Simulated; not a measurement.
System: ethenyl(trifluoro)silane, C₂H₃F₃Si, net charge 0, singlet state. SMILES: C([Si](F)(F)F)=C

Atoms: C1, C2, Si3, F4, F5, F6, H7, H8, H9. Bonds: C1-C2, C1-H7, C1-H8, C2-Si3, C2-H9, Si3-F4, Si3-F5, Si3-F6.

Optimised bond lengths (Å) and angles (degrees) at several levels: SVWN5/def2-TZVP with the program; PBE/def2-TZVP with the program; r2SCAN/def2-TZVP with the program; B3LYP-D3(BJ)/def2-TZVP with the program; wB97X-V/def2-TZVP with the program.

```json
[
 {"coordinate": "C1-C2", "SVWN5/def2-TZVP": "1.331", "PBE/def2-TZVP": "1.341", "r2SCAN/def2-TZVP": "1.334", "B3LYP-D3(BJ)/def2-TZVP": "1.332", "wB97X-V/def2-TZVP": "1.332"},
 {"coordinate": "C1-H7", "SVWN5/def2-TZVP": "1.097", "PBE/def2-TZVP": "1.093", "r2SCAN/def2-TZVP": "1.086", "B3LYP-D3(BJ)/def2-TZVP": "1.084", "wB97X-V/def2-TZVP": "1.087"},
 {"coordinate": "C2-Si3", "SVWN5/def2-TZVP": "1.814", "PBE/def2-TZVP": "1.836", "r2SCAN/def2-TZVP": "1.824", "B3LYP-D3(BJ)/def2-TZVP": "1.827", "wB97X-V/def2-TZVP": "1.829"},
 {"coordinate": "C2-H9", "SVWN5/def2-TZVP": "1.097", "PBE/def2-TZVP": "1.095", "r2SCAN/def2-TZVP": "1.089", "B3LYP-D3(BJ)/def2-TZVP": "1.086", "wB97X-V/def2-TZVP": "1.089"},
 {"coordinate": "Si3-F4", "SVWN5/def2-TZVP": "1.578", "PBE/def2-TZVP": "1.597", "r2SCAN/def2-TZVP": "1.579", "B3LYP-D3(BJ)/def2-TZVP": "1.584", "wB97X-V/def2-TZVP": "1.583"},
 {"coordinate": "C2-C1-H7", "SVWN5/def2-TZVP": "121.4", "PBE/def2-TZVP": "121.9", "r2SCAN/def2-TZVP": "121.7", "B3LYP-D3(BJ)/def2-TZVP": "121.9", "wB97X-V/def2-TZVP": "121.8"},
 {"coordinate": "H7-C1-H8", "SVWN5/def2-TZVP": "116.6", "PBE/def2-TZVP": "116.3", "r2SCAN/def2-TZVP": "116.3", "B3LYP-D3(BJ)/def2-TZVP": "116.2", "wB97X-V/def2-TZVP": "116.4"},
 {"coordinate": "C1-C2-Si3", "SVWN5/def2-TZVP": "120.6", "PBE/def2-TZVP": "122.6", "r2SCAN/def2-TZVP": "122.1", "B3LYP-D3(BJ)/def2-TZVP": "122.5", "wB97X-V/def2-TZVP": "121.7"},
 {"coordinate": "C1-C2-H9", "SVWN5/def2-TZVP": "119.5", "PBE/def2-TZVP": "119.0", "r2SCAN/def2-TZVP": "118.8", "B3LYP-D3(BJ)/def2-TZVP": "118.9", "wB97X-V/def2-TZVP": "118.9"},
 {"coordinate": "Si3-C2-H9", "SVWN5/def2-TZVP": "119.9", "PBE/def2-TZVP": "118.4", "r2SCAN/def2-TZVP": "119.2", "B3LYP-D3(BJ)/def2-TZVP": "118.6", "wB97X-V/def2-TZVP": "119.4"}
]
```
